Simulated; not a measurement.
The numbers below are computed, except where a source is named.
The xenon ion Xe2+, 52 electrons, occupied as [Kr] 4d10 5s1.5 5p4.5 (fractional occupations, a model configuration). Level of theory: scalar-relativistic Kohn-Sham, LDA (Slater exchange, Perdew-Zunger correlation), spin-polarised, spherical densities, point nucleus; open shells are filled with parallel spins first (spin-orbit coupling, left out, can overturn this in heavy ions) (a radial shooting solver on a logarithmic mesh with Libxc functionals).

Radial electron density D(r) = 4 pi r^2 rho(r):

| r (bohr) | D(r) (e/bohr) | spin D(r) |
|---|---|---|
| 0.00331 | 14.71 | 0.00253 |
| 0.003793 | 17.93 | 0.00307 |
| 0.00438 | 21.92 | 0.00374 |
| 0.005058 | 26.55 | 0.00451 |
| 0.005795 | 31.48 | 0.00532 |
| 0.006693 | 37.23 | 0.00625 |
| 0.007729 | 43.39 | 0.00724 |
| 0.008855 | 49.38 | 0.00819 |
| 0.01023 | 55.58 | 0.00917 |
| 0.01172 | 60.93 | 0.0100 |
| 0.01353 | 65.63 | 0.0109 |
| 0.01563 | 68.86 | 0.0117 |
| 0.0179 | 70.25 | 0.0126 |
| 0.02068 | 69.88 | 0.0139 |
| 0.02388 | 67.87 | 0.0159 |
| 0.02736 | 65.12 | 0.0191 |
| 0.0316 | 62.44 | 0.0245 |
| 0.03649 | 61.35 | 0.0322 |
| 0.04181 | 62.91 | 0.0415 |
| 0.04828 | 67.81 | 0.0522 |
| 0.05531 | 74.93 | 0.0608 |
| 0.06388 | 83.27 | 0.0644 |
| 0.07378 | 89.58 | 0.0586 |
| 0.08452 | 91.22 | 0.0429 |
| 0.09761 | 87.26 | 0.0192 |
| 0.1127 | 78.91 | -0.00130 |
| 0.1292 | 70.52 | -0.00412 |
| 0.1492 | 65.50 | 0.0214 |
| 0.1709 | 66.58 | 0.0696 |
| 0.1974 | 72.18 | 0.123 |
| 0.2279 | 76.82 | 0.143 |
| 0.2611 | 74.84 | 0.111 |
| 0.3016 | 63.94 | 0.0421 |
| 0.3483 | 47.67 | -0.000853 |
| 0.399 | 33.87 | 0.0402 |
| 0.4608 | 26.33 | 0.170 |
| 0.5322 | 26.27 | 0.300 |
| 0.6097 | 28.94 | 0.318 |
| 0.7042 | 29.59 | 0.191 |
| 0.8068 | 26.22 | 0.0316 |
| 0.9317 | 19.82 | -0.000183 |
| 1.076 | 13.39 | 0.225 |
| 1.233 | 9.069 | 0.630 |
| 1.424 | 6.557 | 1.08 |
| 1.644 | 5.293 | 1.34 |
| 1.884 | 4.385 | 1.33 |
| 2.176 | 3.306 | 1.07 |
| 2.512 | 2.159 | 0.706 |
| 2.879 | 1.230 | 0.395 |
| 3.324 | 0.5597 | 0.172 |
| 3.809 | 0.2175 | 0.0633 |
| 4.399 | 0.06301 | 0.0170 |
| 5.08 | 0.01387 | 0.00337 |
| 5.82 | 0.002501 | 0.000538 |
| 6.721 | 0.0002903 | 0.0000526 |

D(r) has 4 maxima, at r = 0.0186, 0.0825, 0.235, 0.671 bohr, and minima at 0.0362, 0.155, 0.495 bohr, inside which lie 1.98, 11.16, 29.03 electrons.

The calculation behind this took 0.23 s (wall time) on one thread (processor not recorded).
